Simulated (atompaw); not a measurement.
Pseudopotential generation for calcium: PAW (atompaw), LDA (PW92), scalar-relativistic.

- Element: Ca
- Generator: atompaw 4.2.0.5
- Type: PAW
- Functional: LDA (PW92)
- Relativity: scalar-relativistic
- Frozen core: [Ar]
- Valence charge: 2
- Reference configuration: 3d0 4s2 4p0
- Partial waves: 4s (bound): rc 2.70 bohr; 4s channel at 0.2 Ry: rc 3.00 bohr; 4p (bound, empty): rc 3.00 bohr; 4p channel at 0.25 Ry: rc 3.00 bohr; 3d (bound, empty): rc 1.50 bohr; 3d channel at 0.7 Ry: rc 3.00 bohr
- Local potential: troulliermartins scheme with l = 3 at 0 Ry, radius 2.30 bohr
- Core correction: smooth core density matched at 2.75 bohr
- Augmentation charge: sinc compensation charge, radius 2.40 bohr; PAW radius 3.00 bohr; waves and projectors: custom rrkj gramschmidtortho

All-electron outer shells of the reference configuration (LDA (PW92), scalar-relativistic, ld1.x):

```
shell  level (eV)  outermost node (bohr)  outermost maximum (bohr)
   3s      -46.83                   0.45                      0.99
   3p      -27.99                   0.42                      1.04
   4s       -3.86                   1.43                      3.33
   3d       -2.13                      –                      1.27
   4p       -1.44                   1.63                      4.39
```

Task: Does the generator finish with these settings?

Result: No. atompaw 4.2.0.5 stopped with "atompaw: The overlap operator has at least one negative eigenvalue!": the overlap operator built from these waves and projectors is not positive definite.

Time and hardware: the atompaw run behind this lasted 5.3 s of wall time on one thread (processor not recorded).
